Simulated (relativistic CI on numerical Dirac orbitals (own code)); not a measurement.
**Sensitivity of the levels of Am⁴⁷⁺ to α**

Computed by Dirac-Coulomb-Breit CI, orbitals from a KLI potential per configuration, derivatives by finite differences, unscaled Slater integrals, QED left out (own radial code, finite nucleus).

CI space (outside the closed core [Ar] 3d10): 4s²4p⁶4d¹⁰4f², 4s²4p⁶4d⁹4f³, 4s²4p⁵4d¹⁰4f³, 4s²4p⁶4d¹⁰4f5s, 4s²4p⁶4d¹⁰4f5p, 4s²4p⁶4d¹⁰5s², 4s4p⁶4d¹⁰4f³, 4s²4p⁶4d¹⁰4f5d. Levels of other configurations are missing.

With x = (α/α₀)² − 1 an excitation energy changes as ω = ω₀ + qx; K = 2q/ω₀ is the relative enhancement. Terms are leading LS components, so labels can repeat.

Lowest level 4s²4p⁶4d¹⁰4f² ³H4.

| Level | ω₀ (cm⁻¹) | q (cm⁻¹) | K |
| --- | --- | --- | --- |
| 4s²4p⁶4d¹⁰4f² ³F2 | 38842 | 5314 | 0.274 |
| 4s²4p⁶4d¹⁰4f² ³H5 | 139274 | 135600 | 1.95 |
| 4s²4p⁶4d¹⁰4f² ³P0 | 143922 | 14200 | 0.197 |
| 4s²4p⁶4d¹⁰4f² ¹G4 | 159610 | 135300 | 1.7 |
| 4s²4p⁶4d¹⁰4f² ³F3 | 162295 | 137200 | 1.69 |
| 4s²4p⁶4d¹⁰4f² ¹I6 | 206654 | 149400 | 1.45 |
| 4s²4p⁶4d¹⁰4f² ³P2 | 215155 | 135200 | 1.26 |
| 4s²4p⁶4d¹⁰4f² ³P1 | 244149 | 139000 | 1.14 |
| 4s²4p⁶4d¹⁰4f² ³F4 | 308742 | 272800 | 1.77 |
| 4s²4p⁶4d¹⁰4f² ³H6 | 309758 | 254800 | 1.65 |
| 4s²4p⁶4d¹⁰4f² ³P2 | 368990 | 271100 | 1.47 |
| 4s²4p⁶4d¹⁰4f² ¹S0 | 483380 | 262500 | 1.09 |
| 4s²4p⁶4d⁹4f³ ⁵H°4 | 2454087 | 24530 | 0.02 |

At this charge energies of transitions that change n are usually good to better than 1 %, and those within a shell (Δn = 0) to a few per cent.
